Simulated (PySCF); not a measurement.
## Structure elucidation problem

An unknown has the formula C₆H₄BrF. Its calculated NMR data are:

1H NMR (500 MHz, computed): δ 7.36 (m, 1H), 7.32 (m, 1H), 7.30 (ddd, J = 9.0, 2.4, 1.6 Hz, 1H), 7.03 (m, 1H).

13C{1H} NMR (computed): δ 170.2 (C, d, J = 319.5 Hz), 144.0 (C, d, J = 5.6 Hz), 135.8 (CH, d, J = 5.7 Hz), 133.0 (CH), 125.1 (CH, d, J = 21.9 Hz), 119.1 (CH, d, J = 19.1 Hz).

In vacuum, no relativistic terms, a single conformation. Geometry: PBE0-D3(BJ)/def2-SVP; couplings computed with B3LYP/pcJ-1 (pcSseg-1 on Br) (spin–dipole term only in couplings to heteroatoms); σ from GIAO-PBE0/pcSseg-1; PySCF 2.14.

δ = σ(ref) − σ, references computed at the same level: 1H, 13C vs TMS.

**Question.** Deduce the structure.

**Answer.** 
1. Rings plus π bonds: 4 (1 ring in the answer).
2. 6 carbon signals for 6 carbons: no two carbons are equivalent.
3. Carbon types of the structure: 2 × C, 4 × CH, which accounts for all hydrogens.
4. δC 170.2: aromatic carbon bearing fluorine; an ipso carbon deshielded by its heteroatom.
5. δC 144.0: aromatic carbon bearing bromine.
6. δC 135.8, 133.0, 125.1, 119.1: aromatic CH.
7. δH 7.36, 7.32, 7.30, 7.03: hydrogen on an aromatic CH; ring-current deshielding.

These data were computed for `Fc1cccc(Br)c1`.

The shifts were computed for this structure.

Spin–orbit coupling is missing: it shields a carbon bonded to bromine, so the measured shift of such a carbon is lower than the computed one. C–F couplings over four or more bonds (about 3 Hz to the para carbon of a fluoroarene) are left out. Common functionals overestimate the size of one-bond C–F couplings by tens of Hz; these are unscaled. Splittings below 1 Hz are ignored in the labels, and close J values are merged. Unscaled 3J(H,H) at this level run about 9 % above measured values. Shifts are as computed. Against solution values, carbons near 30 ppm lie about +2 ppm off and those near 130 ppm about +4 ppm; carbons on Br a further +13 ppm. Of 246 compounds with measured shifts, 49 miss one by over three times the rms of a fit or turn the order of signals round; such compounds aren't used in these exercises.

Timing: of two timed runs behind this (inputs of 12 atoms), the shorter took 21 s of wall time and the longer 48 s, on one thread (processor not recorded). Of these: PBE0/pcSseg-1 NMR shielding, 21 s.
